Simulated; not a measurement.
Gas-phase electronic energies from the program, PBE0-D4/def2-TZVP geometries. CCSD(T)/CBS is the MP2 limit (def2-TZVPP, def2-QZVPP) plus CCSD(T) − MP2 in def2-TZVPP, frozen cores. This one scheme is used for every species. DFT in def2-TZVPP. Scalar relativity is left out up to krypton. One conformer a species, not always the lowest.

Reaction (redistribution): `BO` + `[CH3][Zn][CH](F)S` → `OBC(F)S` + `[CH3][ZnH]`

`BO`:

Cartesian coordinates in Å:
```
B -0.387 0.086 0.142
O 0.607 0.015 -0.766
H -1.432 0.528 -0.235
H -0.211 -0.283 1.272
H 1.424 -0.346 -0.413
```

`[CH3][Zn][CH](F)S`:

Cartesian coordinates in Å:
```
C 1.698 -0.143 1.368
Zn 0.397 0.012 -0.055
C -0.981 0.179 -1.455
F -1.080 -0.972 -2.241
S -2.567 0.631 -0.748
H 2.148 0.828 1.587
H 1.233 -0.515 2.284
H 2.498 -0.833 1.088
H -0.773 1.007 -2.141
H -2.572 -0.195 0.312
```

`OBC(F)S`:

Cartesian coordinates in Å:
```
O -1.316 1.576 0.071
B -0.831 0.504 -0.570
C 0.180 -0.454 0.194
F 0.310 -0.030 1.524
S 1.757 -0.468 -0.653
H -0.965 1.641 0.969
H -1.178 0.285 -1.691
H -0.207 -1.477 0.230
H 2.251 -1.576 -0.075
```

`[CH3][ZnH]`:

```xyz
6

C    -0.214    0.656   -0.159
Zn    0.374   -1.142    0.277
H     0.618    1.265   -0.520
H    -0.981    0.641   -0.938
H    -0.638    1.154    0.717
H     0.842   -2.573    0.623
```

**Question.** Is it downhill or uphill in electronic energy at CCSD(T)/CBS, and by how much? (Estimate.)

**Answer.** The program gave: Downhill: ΔE = -30.5 kJ/mol.

**Question.** What do these levels give: B2PLYP, revPBE, r2SCAN, CAM-B3LYP, SCS-MP2/def2-TZVPP, CCSD/def2-TZVPP? (An estimate is asked.)

**Answer.** The calculation gave: B2PLYP -32.6, revPBE -28.0, r2SCAN -36.5, CAM-B3LYP -38.6, SCS-MP2/def2-TZVPP -31.7, CCSD/def2-TZVPP -36.6 kJ/mol.

Largest T1 diagnostic among the species: 0.014.

In def2-TZVPP, CCSD(T) changes the Hartree–Fock value by +5.5 kJ/mol (the triples alone add +1.2 kJ/mol) and MP2 changes it by +9.7 kJ/mol. From BLYP to BHLYP (50 % exact exchange), in def2-TZVPP and without D4, ΔE moves by −10.2 kJ/mol.

Wall-clock times of runs on species here (5 to 10 atoms): PBE0-D4/def2-TZVPP single point (4 runs), 0.65 to 4.4 s each on 2 to 4 threads; PBE0-D4/def2-TZVP relaxation (4 runs), 3.7 to 51 s each on 2 to 4 threads; MP2/def2-QZVPP single point, 25 s on 2 threads; CCSD(T)/def2-QZVPP single point, 37 s on 2 threads; PBE0-D4/def2-TZVP vibrational analysis (4 runs), 13 s to 2.6 min each on 2 to 4 threads; CCSD(T)/def2-TZVPP single point (2 runs), 2.5 s to 2.7 min each on 2 threads. They ran on Arm Neoverse V2 or Intel Xeon Platinum 8488C (where recorded). Some hosts were shared, so the times are rough. The program was a development build.
